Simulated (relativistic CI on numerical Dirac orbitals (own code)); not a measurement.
Hs¹⁰⁷⁺: sensitivity of the levels to the model

Base calculation: Dirac-Coulomb-Breit CI, separate exchange-only KLI orbitals for each configuration, a model potential for QED.

Configuration list: 1s, 2s, 2p, 3s, 3p, 3d, 4s, 4p, 4d, 4f, 5s, 5p, 5d, 5f, 5g, 6s, 6p, 6d. Levels of other configurations are missing.

Variants: (1) QED terms removed; (2) non-relativistic limit. Shifts of the energy above 1s 2S_1/2, in eV, for the lowest level and the first level of each name with at least 55 % of one term (blank where a level changes its place among those of its configuration and J or its character, or is not in the variant):

```
     Level    Base  Δ(1)    Δ(2)
 1s 2S_1/2       0     0       0
2p 2P°_1/2  143265  +435  -24273
 2s 2S_1/2  143527  +369  -24531
2p 2P°_3/2  153598  +443  -34606
3p 2P°_1/2  173216  +459  -32183
 3s 2S_1/2  173292  +439  -32258
 3d 2D_3/2  176291  +467  -35258
3p 2P°_3/2  176297  +460  -35265
 3d 2D_5/2  176974  +465  -35941
4p 2P°_1/2  183207  +464  -34459
 4s 2S_1/2  183238  +456  -34490
 4d 2D_3/2  184477  +467  -35730
4p 2P°_3/2  184480  +464  -35733
4f 2F°_5/2  184769  +467  -36021
```

Run times: 3 timed runs behind this took 0.25 to 2.3 s of wall time each, on one thread (processor not recorded).
